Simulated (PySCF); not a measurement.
The complex [VO(NCS)4]2- (charge -2) contains V(IV), shell d1. The structure is a PBE0-D3(BJ)/def2-SVP, IEF-PCM water geometry optimised for multiplicity 2; coordination square pyramidal, point group C4v, metal–donor distances 1.55–2.01 Å.

The d shell alone is too small an active space for [VO(NCS)4]2- (an active orbital has only 0.59 squared overlap with the free ion's shell): its levels, fitted parameters, g values and moments show what this model gives and aren't sound predictions.

Method (PySCF 2.14, density fitting): CASSCF(1,5) with orbitals averaged over all microstates of the shell, strongly contracted NEVPT2 on the averaged canonical orbitals; basis x2c-TZVPall on the metal, x2c-SVPall elsewhere; spin-free X2C; IEF-PCM water; spin-orbit coupling by state interaction with the mean-field operator over all roots.

CASSCF energies above the lowest CASSCF root:

```csv
state,CASSCF / cm⁻¹
2B2,0
2E,14648
2B1,17548
2A1,29169
```

Q: How does dynamic correlation (SC-NEVPT2) move these states?

A: 
```
state  NEVPT2 / cm⁻¹  shift / cm⁻¹
  2B2              0             0
   2E          19805         +5156
  2B1          20890         +3342
  2A1          32341         +3172
```

Charge-transfer states lie outside this active space and may come lower than some of these levels. NEVPT2 lifts 2E from 14648 to 19805 cm⁻¹; on the d shell alone such lifts tend to overshoot. NEVPT2 on the d shell alone tends to put d–d bands too high for such charged or covalently bound ions.

The PySCF run behind this (14 atoms in its input) took 2.1 min (wall time) on one thread of Intel Xeon at 2.5 GHz, with a peak memory of 1.1 GiB. The host was shared with other jobs, which can slow a run.
